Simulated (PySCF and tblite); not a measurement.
Results of a calculation; reference values are marked as such.
System: C₇H₅NO, numbered as in [CH:1]#[C:2]/[CH:3]=[C:4]1[CH:5]=[C:6]/1[NH:7][CH:8]=[O:9].

Level: PBE0/pcSseg-1 + D3(BJ), IEF-PCM tetrahydrofuran on GFN2-xTB stationary points, with GFN2-xTB thermal terms. Rates follow Eyring's equation with the number of equivalent paths and no tunnelling. Run with tblite and PySCF.

(1) How high is the barrier to the rotation about the C6–N7 bond (torsion C4–C6–N7–C8 from 180° to 360°, rising), through which structure does it pass, and what rate follows at 298 K?

## Answers

(1) The electronic barrier is 12.4 kcal/mol and ΔG‡(298 K) 11.9 kcal/mol, over a C1 saddle with an imaginary mode of 129i cm⁻¹ (GFN2-xTB). With 2 equivalent paths, k is 2.2×10⁴ s⁻¹, a mean lifetime of the start of 46 µs against this motion. The end lies 2.5 kcal/mol above the start in free energy.

Timing: the calculation behind this (14 atoms in its input) took 90 s of wall time on one thread of Intel Xeon Platinum 8488C, with a peak memory of 0.91 GiB. The host was shared, so the time is rough.
